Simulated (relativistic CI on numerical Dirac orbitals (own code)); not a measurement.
**Sensitivity of the levels of Fl LX to α and to the nuclear radius**

Calculated at this level of theory: Dirac-Coulomb-Breit CI, KLI orbitals optimised for each configuration, derivatives by finite differences, unscaled Slater integrals, QED left out (own radial code, finite nucleus).

CI space (outside the closed core [Ar] 3d10 4p6 4d10): 4s2 4f9, 4s 4f10, 4f11, 4f10 5s, 4f9 5s2. Levels of other configurations are missing.

With x = (α/α₀)² − 1 an excitation energy changes as ω = ω₀ + qx; K = 2q/ω₀ is the relative enhancement. Terms are leading LS components, so labels can repeat. The field-shift factor is F = δν/δ⟨r²⟩ for the transition from the lowest level.

Lowest level 4s2 4f9 4I°_15/2.

```tsv
Level	ω₀ (cm⁻¹)	q (cm⁻¹)	K	F (GHz/fm²)
4s2 4f9 4F°_9/2	47579	4719	0.198	4.85
4s2 4f9 4G°_11/2	66914	9528	0.285	8.55
4s2 4f9 2P°_3/2	84801	6215	0.147	8.08
4s2 4f9 2D°_5/2	148248	16350	0.221	17.4
4s2 4f9 2F°_7/2	178336	32420	0.364	25.4
4s2 4f9 6H°_13/2	329376	334700	2.03	151
4s2 4f9 6H°_15/2	336726	321500	1.91	148
4s2 4f9 6F°_11/2	362940	338700	1.87	155
4s2 4f9 4F°_7/2	369638	336000	1.82	154
4s2 4f9 6F°_9/2	374696	338800	1.81	156
4s2 4f9 4K°_17/2	374957	316700	1.69	150
4s2 4f9 4M°_21/2	379857	310500	1.63	150
4s2 4f9 4L°_19/2	383950	313300	1.63	150
4s2 4f9 4D°_1/2	393868	337300	1.71	157
4s2 4f9 4D°_5/2	402004	339200	1.69	158
4s2 4f9 4H°_13/2	418183	325700	1.56	156
4s2 4f9 2I°_11/2	425068	327300	1.54	157
4s2 4f9 2H°_9/2	429405	330500	1.54	158
4s2 4f9 2K°_15/2	439763	320200	1.46	157
4s2 4f9 4G°_5/2	442059	345500	1.56	164
4s2 4f9 4P°_3/2	445019	334900	1.51	160
4s2 4f9 2H°_9/2	453243	327300	1.44	159
4s2 4f9 2F°_7/2	455464	329300	1.45	160
```

At this charge energies of transitions that change n are usually good to better than 1 %, and those within a shell (Δn = 0) to a few per cent.
